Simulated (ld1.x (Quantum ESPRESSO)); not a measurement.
## Scattering properties, TM potential for einsteinium (Es)

einsteinium, norm-conserving Troullier–Martins (Kleinman–Bylander form), made with ld1.x (Quantum ESPRESSO) 7.5 (PBE, scalar-relativistic). Core [Rn], reference 5f11 6d0 7s1 7p1. Waves: 7s (bound): rc 2.90 bohr; 6d (bound, empty): rc 3.55 bohr; 5f (bound): rc 1.50 bohr; 7p (bound): rc 3.20 bohr. Local part: the p channel. Core correction: Bessel-smoothed model core, default radius (core density twice the valence density).

The phase is arctan(r·u′/u) with u = r·R(r), unwrapped; energies in Ry, scanned from -2 to 5 Ry. A pole is an energy at which the radial function vanishes at the test radius. The pseudo phase is shifted by a multiple of π to meet the all-electron one at the reference energy, and phase errors are pseudo minus all-electron; the curves can meet again beyond the range given. Levels narrower than the energy grid can be missing from the lists of poles. n/a: not evaluated, since a narrow level or a reset projector energy made the automatic matching unsafe.

```
channel  radius (bohr)  reference energy (Ry)  poles, all-electron  poles, pseudo  unbroken range about the reference energy with phases within 0.05 rad  phase error 1 Ry above the reference energy (rad)
      s           3.85                  -0.38           0.38, 4.50     0.41, 4.34                                                              below 1.4                                             +0.011
      p           3.85                  -0.12          -1.92, 1.48     0.64, 2.52                                                            -1.8 to 0.1                                             -0.787
      d           3.85                  -0.14           0.21, 3.24     0.23, 4.20                                                              below 0.7                                             +0.074
      f           3.85                  -0.47                 2.14           3.75                                                                    n/a                                                n/a
```

Note: ghost state, extra bound levels that the all-electron valence spectrum of the same l lacks: s at -37.7 eV. A true bound ghost makes a file unfit for plane-wave use.

Phases in the f channel:

```
E (Ry)  all-electron  pseudo
 -2.00         1.403   1.405
 -1.52         1.383   1.386
 -1.04         1.353   1.359
 -0.56         1.265   1.281
 -0.08        -1.886  -1.853
  0.40        -2.083  -1.962
  0.88        -3.088  -2.231
  1.36        -4.391  -3.253
  1.84        -4.639  -4.245
  2.32        -4.749  -4.506
  2.80        -4.847  -4.612
  3.28        -5.032  -4.671
  3.76        -6.251  -4.713
  4.24        -7.547  -4.750
  4.72        -7.726  -4.787
```

Time and hardware: the calculation behind this needed 4 s (wall time) on one thread (processor not recorded).
